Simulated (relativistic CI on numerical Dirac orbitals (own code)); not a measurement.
# Energy levels of Es XCVI

Method of calculation: Dirac-Coulomb-Breit CI, orbitals from a KLI potential per configuration, model QED, unscaled Slater integrals (own radial code, finite nucleus).

Configuration list (outside the closed core 1s2): 2s2, 2s.2p, 2p2, 2p.3s, 2p.3p, 2s.3s, 2s.3p, 2s.3d, 2s.4s, 2s.4p, 2s.4d, 2s.4f, 2s.5s, 2s.5p, 3s2, 2s.5d, 2s.5f, 2s.5g, 3s.3p, 3p2. Levels of other configurations are missing.

```tsv
No.	Configuration	Term	J	E (eV)	%	Landé g	jj configuration (%)
1	2s2	1S	0	0.0	99		closed (99)
2	2s.2p	3P°	0	298.5	100		2s 2p1/2 (100)
3	2s.2p	3P°	1	339.8	68	1.238	2s 2p1/2 (100)
4	2p2	3P	0	813.3	66		2p1/2^2 (99)
5	2s.2p	3P°	2	6252.5	100	1.424	2s 2p3/2 (100)
6	2s.2p	1P°	1	6390.0	68	1.100	2s 2p3/2 (100)
7	2p2	3P	1	6694.4	100	1.441	2p1/2 2p3/2 (100)
8	2p2	1D	2	6708.7	66	1.092	2p1/2 2p3/2 (100)
9	2p2	3P	2	12678.9	66	1.263	2p3/2^2 (100)
10	2p2	1S	0	12781.8	67		2p3/2^2 (100)
11	2s.3s	3S	1	22428.5	100	1.929	2s 3s (100)
12	2s.3s	1S	0	22489.2	99		2s 3s (99)
13	2s.3p	3P°	1	22556.7	66	1.261	2s 3p1/2 (99)
14	2s.3p	3P°	0	22561.4	100		2s 3p1/2 (100)
15	2p.3s	3P°	0	22784.4	100		2p1/2 3s (100)
16	2p.3s	3P°	1	22787.6	66	1.262	2p1/2 3s (99)
17	2p.3p	3D	1	22855.7	74	0.593	2p1/2 3p1/2 (100)
18	2p.3p	3P	0	22954.3	67		2p1/2 3p1/2 (99)
19	2s.3p	3P°	2	24328.6	100	1.452	2s 3p3/2 (100)
20	2s.3p	1P°	1	24339.6	67	1.153	2s 3p3/2 (100)
21	2s.3d	3D	1	24372.6	100	0.488	2s 3d3/2 (100)
22	2s.3d	3D	2	24376.6	63	1.057	2s 3d3/2 (100)
23	2p.3p	3D	2	24663.7	50	1.117	2p1/2 3p3/2 (99)
24	2p.3p	3P	1	24666.7	49	1.486	2p1/2 3p3/2 (100)
25	2s.3d	3D	3	24786.7	100	1.293	2s 3d5/2 (100)
26	2s.3d	1D	2	24811.3	62	1.047	2s 3d5/2 (99)
27	2p.3s	3P°	2	28800.0	100	1.438	2p3/2 3s (100)
28	2p.3s	1P°	1	28814.5	67	1.091	2p3/2 3s (100)
29	2p.3p	3D	2	28909.8	49	1.106	2p3/2 3p1/2 (100)
30	2p.3p	3P	1	28910.6	51	1.422	2p3/2 3p1/2 (100)
31	2s.4s	3S	1	29970.2	100	1.939	2s 4s (100)
32	2s.4s	1S	0	29990.6	100		2s 4s (100)
33	2s.4p	3P°	1	30019.8	67	1.271	2s 4p1/2 (100)
34	2s.4p	3P°	0	30021.0	100		2s 4p1/2 (100)
35	2p.3p	3D	3	30658.9	100	1.284	2p3/2 3p3/2 (100)
36	2p.3p	1P	1	30661.1	55	1.288	2p3/2 3p3/2 (100)
37	2p.3p	3P	2	30707.1	66	1.281	2p3/2 3p3/2 (100)
38	2p.3p	1S	0	30752.7	67		2p3/2 3p3/2 (100)
39	2s.4p	3P°	2	30754.5	100	1.462	2s 4p3/2 (100)
40	2s.4p	1P°	1	30758.2	67	1.170	2s 4p3/2 (100)
41	2s.4d	3D	1	30771.7	100	0.503	2s 4d3/2 (100)
42	2s.4d	3D	2	30773.6	63	1.067	2s 4d3/2 (100)
43	2s.4d	3D	3	30948.8	100	1.303	2s 4d5/2 (100)
44	2s.4d	1D	2	30957.2	63	1.061	2s 4d5/2 (100)
45	2s.4f	3F°	3	30958.9	58	1.018	2s 4f5/2 (100)
```

Energies count from the lowest computed level; ° marks odd parity. Filled j subshells are mostly left out of the jj labels.

The mean weight of the leading LS term, summed over parents, in these 45 levels is 79 %, and that of the leading jj configuration (from the same eigenvectors) 100 %, so jj coupling describes them better and the LS labels are nominal.

At this charge energies of transitions that change n are usually good to better than 1 %, and those within a shell (Δn = 0) to a few per cent.

LS names give the leading component of a level, which can be under half, so a name can repeat, a term be missing and a line seem to break the LS rules.

Cost: the calculation behind this took 3.5 s of wall time on one thread (processor not recorded).
